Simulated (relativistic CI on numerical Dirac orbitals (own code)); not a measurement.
**Ions with 44 electrons, At XLII to Lr LX**

Calculated at this level of theory: Dirac-Coulomb-Breit CI, orbitals from a KLI potential per configuration, model QED, unscaled Slater integrals (own radial code, finite nucleus).

Configurations in the expansion (outside the closed core [Ar] 3d10): 4s2 4p6 4d8, 4s2 4p6 4d7 5s, 4s2 4p5 4d9, 4s2 4p6 4d7 4f, 4s 4p6 4d9, 4s2 4p6 4d7 5p, 4s2 4p5 4d8 4f. Double excitations out of closed p, d and f shells are left out; levels of such configurations are missing from the list, as are those of other unlisted configurations, and high levels can miss mixing partners.

Energies above each ion's lowest level, in eV. Levels are followed by their leading LS label, which can pass from one level to another where the coupling changes.

```csv
Ion,4s2 4p6 4d8 3F_4,4s2 4p6 4d8 1D_2,4s2 4p6 4d8 3P_0,4s2 4p6 4d8 3F_3,4s2 4p6 4d8 3P_2,4s2 4p6 4d8 3P_1,4s2 4p6 4d8 1G_4
At XLII,0,4.534,15.175,34.931,39.689,41.93,42.309
Rn XLIII,0,4.6087,15.478,37.271,42.119,44.396,44.764
Fr XLIV,0,4.6835,15.779,39.724,44.664,46.976,47.332
Ra XLV,0,4.7586,16.08,42.297,47.326,49.674,50.019
Ac XLVI,0,4.8339,16.379,44.991,50.11,52.495,52.828
Th XLVII,0,4.9095,113.59,47.812,53.021,55.443,55.763
Pa XLVIII,0,4.9853,119.74,50.762,56.061,58.52,58.828
Cm LIII,0,5.3686,154.73,67.611,73.356,76.008,76.249
Bk LIV,0,5.4461,162.63,71.43,77.264,79.956,80.181
Cf LV,0,5.5239,170.85,75.409,81.331,84.064,84.275
Es LVI,0,5.602,179.4,79.552,85.564,88.336,88.532
Fm LVII,0,5.6804,188.29,83.866,89.966,92.779,92.959
Md LVIII,0,5.7591,197.53,88.353,94.541,97.396,97.56
No LIX,0,5.8382,207.13,93.019,99.296,102.19,102.34
Lr LX,0,5.9175,217.1,97.869,104.23,107.17,107.3
```

The lowest level keeps the configuration 4s2 4p6 4d8 and J = 4 throughout.

Between Z = 100 and 103 the energy of 4s2 4p6 4d8 1D_2 follows a local power law Z^1.4. For orientation: electrostatic splittings inside a shell grow about linearly with the screened charge, excitations that change n as its square, and fine structure as its fourth power; written in Z itself the exponents are larger, since the screened charge grows faster in proportion.

Timing: 15 timed runs behind this took 0.37 to 0.4 s of wall time each (median 0.37 s), on one thread of Intel Xeon 6975P-C (Granite Rapids). The hosts were shared with other jobs.
